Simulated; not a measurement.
Reactions of `F[BH][GaH][F]`.

Calculated with an electronic-structure code (gas phase, PBE0-D4/def2-TZVP geometries, no zero-point term in ΔE). CBS: MP2 limit from def2 TZ/QZ plus the TZ coupled-cluster correction, frozen cores. This one scheme is used for every species. DFT in def2-TZVPP. B3LYP here is the variant with VWN-RPA as its local correlation; programs differ in this. def2 core potentials past Kr. For Br, Ga, Se, Sn outer-core shells are correlated without core-valence functions, which leaves a few kJ/mol of doubt a bond. Scalar relativity is left out up to krypton. One conformer a species, not always the lowest. Close contacts that the SMILES don't draw, and that count in the energies: S···Ga 2.77 Å in `[F][GaH][CH2]S`.

| reaction | B3LYP-D4 (kcal/mol) | CCSD/CBS(def2) (kcal/mol) | ωB97X-V (kcal/mol) | ωB97M-V (kcal/mol) | CCSD(T)/CBS(def2) (kcal/mol) |
| --- | --- | --- | --- | --- | --- |
| `F[BH][GaH][F]` + `O=C(S)[SeH]` → `O=C(S)BF` + `[F][GaH][SeH]` | -33.7 | -36.1 | -34.5 | -35.1 | -35.5 |
| `F[BH][GaH][F]` + CH₃SH → `[F][GaH][CH2]S` + `BF` | -3.5 | -4.8 | -3.4 | -4.2 | -5.5 |
| `F[BH][GaH][F]` + `N[CH2][SnH3]` → `FBN[CH2][SnH3]` + `[F][GaH2]` | -41.2 | -40.0 | -40.3 | -41.2 | -40.1 |
| `F[BH][GaH][F]` + `N=CO` → `O/C=N/BF` + `[F][GaH2]` | -29.5 | -26.9 | -28.0 | -28.9 | -26.9 |
| `F[BH][GaH][F]` + `[SiH3]Br` → `[F][GaH][Br]` + `FB[SiH3]` | -8.9 | -8.3 | -9.2 | -8.3 | -8.4 |
| `F[BH][GaH][F]` + `C[SiH](N)O[SiH3]` → `C[SiH](N)BF` + `[F][GaH][O][SiH3]` | 16.1 | 15.4 | 14.6 | 16.4 | 15.0 |
| `F[BH][GaH][F]` + `FB(F)O[SiH3]` → `[F][GaH][O][SiH3]` + `FBB(F)F` | 14.9 | 14.2 | 13.5 | 15.3 | 13.8 |
| `F[BH][GaH][F]` + CH₃OH → `COBF` + `[F][GaH2]` | -43.5 | -42.7 | -43.2 | -44.1 | -42.6 |
| `F[BH][GaH][F]` + dimethylamine → `CN(C)BF` + `[F][GaH2]` | -41.8 | -41.2 | -41.4 | -42.4 | -41.5 |
| `F[BH][GaH][F]` + `[SiH3]S` → `FB[SiH2]S` + `[F][GaH2]` | 0.6 | 1.3 | 0.4 | 0.9 | 1.1 |

Largest T1 diagnostic: 0.017, for `O=C(S)BF`.

Wall times of runs on species here (4 to 14 atoms): PBE0-D4/def2-TZVPP single point (26 runs), 0.3 to 6.5 s each on 2 to 4 threads, plus one NVIDIA H100 GPU for one of the runs; PBE0-D4/def2-TZVP vibrational analysis (24 runs), 2.1 s to 3.5 min each on 2 to 4 threads, plus one NVIDIA H100 GPU for one of the runs. They ran on various AMD EPYC, Arm Neoverse and Intel Xeon processors (where recorded). Some hosts and some GPUs were shared with other jobs. The program was a development build.
